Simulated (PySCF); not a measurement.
## Electron correlation in Pa⁶¹⁺ (protactinium, charge +61)

Starting occupation: [Ar] 3d10 4s2. All numbers are calculated (PySCF 2.14, X2C-1e with screened-nucleus spin-orbit coupling, Gaussian nucleus, in an uncontracted even-tempered set (18 s from 4.7 bohr⁻², ratio 2.6; 15 p from 6.1 bohr⁻², ratio 2.6; 10 d from 6.1 bohr⁻², ratio 2.6; 6 f from 6.3 bohr⁻², ratio 2.8)). Frozen: [Ar]; 12 electrons correlated; the 90 highest virtual spinors left out.

MP2 pair energies summed by pair of shells (mhartree):

```tsv
pair	energy	share (%)
3d3/2-3d5/2	-191.47	34.7
3d5/2-3d5/2	-135.46	24.6
4s1/2-4s1/2	-66.04	12.0
3d5/2-4s1/2	-61.00	11.1
3d3/2-3d3/2	-58.62	10.6
3d3/2-4s1/2	-38.94	7.1
```

Total MP2 correlation energy: -551.53 mhartree.

The virtual space was cut to 68 spinors, which keep -531.85 of the -551.53 mhartree of MP2 correlation.

```
  level  correlation energy (mhartree)
   CCSD                        -535.17
    (T)                          -0.51
CCSD(T)                        -535.68
```

Diagnostics: T1 = 8.2e-05, largest double amplitude 0.060.

Cost of the coupled-cluster step: 95 s of wall time on 1 thread of Neoverse-V2 (shared host), for 12 occupied and 68 virtual spinors.

The coupled-cluster values are those of the cut space; adding the MP2 remainder, -19.68 mhartree, estimates the full space.

At this charge the one-electron X2C treatment keeps the bare 1/r₁₂, with no two-electron picture change or Breit term. The effect here is smaller than on the frozen 1s shell.
